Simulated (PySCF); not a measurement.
Structure from NMR data

An unknown has the formula C5H13OP. Its calculated NMR data are:

$^{1}$H NMR (600 MHz, computed): δ 3.53 (s, 3H), 3.13 (m, 2H), 1.33 (m, 6H), -0.12 (m, 2H).

$^{13}$C{$^{1}$H} NMR (computed): δ 84.0 (CH2), 63.2 (CH3), 13.2 (CH3, 2C), -0.5 (CH2).

Calculated, not measured (PySCF 2.14): NMR shieldings at PBE0/pcSseg-1/GIAO, GFN2-xTB structure. One averaged value for each set of equivalent atoms, non-relativistic Hamiltonian, one computed conformer, in vacuum.

Chemical shifts δ = σref − σ; TMS for $^{1}$H and $^{13}$C, all at this level.

**Question.** Choose the structure that fits.
A. C=P(C)(C)COC
B. COCCP(C)C
C. C[P@@H](=O)C(C)(C)C

**Answer.** A. 

1. 4 carbon signals for 5 carbons: some carbons are equivalent by symmetry or fast rotation.
2. Carbon types of the structure: 2 × CH2, 3 × CH3, which accounts for all hydrogens.
3. δC 84.0: sp3 CH2 bonded to O and P; the inductive effect lowers its shielding.
4. δC 63.2: methyl carbon bonded to O; the inductive effect lowers its shielding.
5. δH 3.53: hydrogen on a methyl carbon bonded to O; its carbon carries O, hence the downfield position.
6. δH 3.13: hydrogen on an sp3 CH2 bonded to O and P; its carbon carries O, an electronegative neighbour.
7. δH -0.12: hydrogen on a carbon double-bonded to a heavier main-group atom.

The others: COCCP(C)C has carbons computed at 74.0, 60.7, 39.6, 20.6; C[P@@H](=O)C(C)(C)C would give 3 carbon signals, not 4.

Splittings by $^{31}$P in the carbon and heteronuclear signals aren't shown, as no couplings were computed. Shifts are as computed. Against solution values, carbons near 30 ppm lie about +3 ppm off and those near 130 ppm about +5 ppm. Of 1211 compounds with measured shifts, 218 miss one by over three times the rms of a fit or turn the order of signals round; such compounds aren't used in these exercises. No couplings were computed; multiplicities are counted from neighbouring protons, with m where these are inequivalent, close in shift, in a saturated or five-membered ring or joined by F or P, and br s for small geminal =CH2 splittings.

Run times: 3 timed runs behind this (PBE0/pcSseg-1 NMR shielding; inputs of 20 atoms) took 31 s to 2.3 min of wall time each, on one thread of Arm Neoverse V1 (where recorded). Some hosts were shared, so the times are rough.
